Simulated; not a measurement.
Reaction (redistribution): `[CH3][SnH2][SiH2]S` + `C[N](C)[GaH2]` → `CN(C)[SiH2]S` + `[CH3][SnH2][GaH2]`

Program: an electronic-structure code. Geometries: PBE0-D4/def2-TZVP. ΔE: electronic, gas phase. CBS: MP2 limit from def2 TZ/QZ plus the TZ coupled-cluster correction, frozen cores. Functionals use def2-TZVPP. B3LYP here is the variant with VWN-RPA as its local correlation; programs differ in this. def2 core potentials past Kr. For Ga, Sn outer-core shells are correlated without core-valence functions, which leaves a few kJ/mol of doubt a bond. Scalar relativity is left out up to krypton. One conformer a species, not always the lowest.

`[CH3][SnH2][SiH2]S`:

Z-matrix (Å, degrees):
```
C
Sn 1 2.142
H 1 1.090 2 109.9
H 1 1.090 2 110.0 3 -120.2
H 1 1.090 2 109.4 3 119.7
Si 2 2.565 1 109.4 3 -66.9
H 2 1.715 1 109.2 3 174.7
H 2 1.713 1 110.1 3 56.3
S 6 2.150 2 109.8 1 -58.9
H 6 1.487 2 111.3 1 55.2
H 6 1.489 2 112.5 1 176.7
H 9 1.344 6 95.1 2 -54.2
```

`C[N](C)[GaH2]`:

```xyz
12

C    -1.054   -0.897   -0.216
N     0.069   -0.022   -0.003
C    -0.324    1.334    0.282
Ga    1.803   -0.571   -0.087
H    -0.718   -1.914   -0.429
H    -1.709   -0.936    0.667
H    -1.673   -0.562   -1.061
H    -0.947    1.392    1.187
H    -0.911    1.766   -0.541
H     0.552    1.966    0.437
H     2.029   -2.082   -0.409
H     2.883    0.526    0.173
```

`CN(C)[SiH2]S`:

Cartesian coordinates in Å:
```
C -0.357 -0.871 -1.326
N 0.349 -0.235 -0.238
C 0.623 -1.119 0.869
Si 0.270 1.459 -0.027
S -1.612 2.288 0.611
H -0.498 -0.169 -2.151
H -1.347 -1.240 -1.024
H 0.218 -1.724 -1.706
H 1.183 -0.596 1.647
H 1.229 -1.971 0.537
H -0.295 -1.523 1.323
H 1.309 1.809 0.972
H 0.470 2.113 -1.342
H -1.542 1.781 1.854
```

`[CH3][SnH2][GaH2]`:

Cartesian coordinates in Å:
```
C 1.428 1.011 0.443
Sn -0.477 0.048 0.692
Ga -1.244 -1.340 -1.396
H 1.686 1.561 1.348
H 2.199 0.266 0.247
H 1.387 1.706 -0.396
H -0.380 -0.966 2.075
H -1.636 1.256 1.071
H -0.321 -1.477 -2.666
H -2.642 -2.064 -1.417
```

| level | ΔE (kcal/mol) |
| --- | --- |
| B3LYP-D4 | -7.2 |
| PBE | -4.9 |
| r2SCAN | -5.8 |
| PBE0 | -6.6 |
| B3LYP | -7.5 |
| HF/def2-TZVPP | -11.1 |
| HF/def2-QZVPP | -11.2 |
| CCSD/CBS(def2) | -6.8 |

(1) What does CCSD(T)/CBS give? (An estimate is asked.)

Largest T1 diagnostic among the species: 0.015.

Answers

(1) The calculation gave: -5.8 kcal/mol. The listed levels differ from it by -1.4, 0.9, 0.0, -0.8, -1.7, -5.3, -5.4, -1.0 kcal/mol.

In def2-TZVPP, CCSD(T) changes the Hartree–Fock value by +5.3 kcal/mol (the triples alone add +1.0 kcal/mol) and MP2 changes it by +5.1 kcal/mol. From PBE to PBE0 (25 % exact exchange), in def2-TZVPP and without D4, ΔE moves by −1.7 kcal/mol.

CCSD(T)/CBS has its own doubt, a few kJ/mol and more with outer-core shells, so smaller differences from it don't rank the levels.

Wall-clock times of runs on species here (10 to 14 atoms): PBE0-D4/def2-TZVPP single point (4 runs), 3.2 to 6 s each; B3LYP-D4/def2-TZVPP single point (4 runs), 4.9 to 9 s each; MP2/def2-QZVPP single point (3 runs), 23 to 41 s each; PBE0-D4/def2-TZVP relaxation (4 runs), 25 s to 3.3 min each; PBE0-D4/def2-TZVP vibrational analysis (2 runs), 2.8 to 4.2 min each; CCSD(T)/def2-TZVPP single point (4 runs), 3.2 to 14 min each. They ran on 2 to 4 threads of Arm Neoverse V1 or Arm Neoverse V2. The hosts were shared, so the times are rough. The program was a development build.
